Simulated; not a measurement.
An input meant for (CdSe)2 ring (Cd2Se2) (charge 0, singlet; atoms displaced at random, 0.03 Å in each coordinate).

```yaml
crystal:
  periodic: [false, false, false]
  atoms:
    - {symbol: Cd, position_ang: [-2.443400, 0.065054, -1.018837]}
    - {symbol: Se, position_ang: [-1.600616, -0.410359, 3.733502]}
    - {symbol: Cd, position_ang: [2.395394, -0.059998, 1.048994]}
    - {symbol: Se, position_ang: [1.584280, 0.519702, -3.668978]}
basis:
  gaussian: {orbitals: STO-3G}
hamiltonian: {xc: {name: HF}, pseudopotentials: {relativity: none}}
correlation: {method: mp2, electrons: all}
scf: {omitted_lower_state_checks: [starts]}
output: {forces: true}
```

```sh
$ dft run in.yaml --threads 4 --pin off --events-out ev --progress --plain --max-ram 3916MiB
```

It prints (some lines left out):

```
Functional definition: HF
1051 factors; integrals over basis functions are off by at most 8.4e-5 eV
mean field evaluation 1: about -423645.8850 eV, gradient 1.4e1 eV
mean field evaluation 2: about -423645.8851 eV, gradient 1.4e1 eV
mean field evaluation 4: about -423648.6291 eV, gradient 2.1e1 eV
mean field evaluation 8: about -423679.7320 eV, gradient 2.8e-1 eV
mean field evaluation 16: about -423679.7322 eV, gradient 1.1e-4 eV
mean field evaluation 32: about -423679.7447 eV, gradient 4.4e-1 eV
mean field -423679.74716146 eV, -15569.9435277366 hartree, gradient 1.6e-6 eV, S^2 0.000000; 0 other end points of the search recorded, 0 dependent functions left out; unrestricted orbitals would lower it
mean field evaluation 64: about -423682.9530 eV, gradient 6.9e-4 eV
unrestricted determinant -423682.95297320 eV, -15570.0613391451 hartree, S^2 2.0000
reference -423679.74716146 eV, -15569.9435277366 hartree; 82, 82 occupied and 8, 8 virtual orbitals, 1051 factors
second order -1.97792423 eV of doubles, -0.00000000 eV of singles
WARN: the method's energy lies above the unrestricted determinant's, so it is not that of the lowest state
Total energy: -423681.72508569 eV, -15570.0162151114 hartree
Atom 0 at    -2.443400     0.065054    -1.018837 Å, force     0.021846    -0.001592     0.021071 eV/Å
Atom 1 at    -1.600616    -0.410359     3.733502 Å, force     0.003484     0.002678    -0.025368 eV/Å
Atom 2 at     2.395394    -0.059998     1.048994 Å, force    -0.022563     0.002495    -0.023053 eV/Å
Atom 3 at     1.584280     0.519702    -3.668978 Å, force    -0.002767    -0.003581     0.027350 eV/Å
Dipole moment:     0.000286    -0.000499     0.001330 e Å
Checks for a lower state left out: starts
```

Question: What is wrong with this run?

Answer: The coordinates are in bohr but typed as ångström. Self-consistency was reached. The result belongs to that input, not to the species as meant. The program marks the result for the charge 0 singlet as doubtful (above unrestricted). The restricted singlet (for correlated methods, its reference) is unstable: a solution with broken spin symmetry lies lower.

Cost: the run behind this (4 atoms in its input) took 21 s of wall time on 4 threads of Arm Neoverse V1. The host was shared, so the time is rough. The program was a development build.
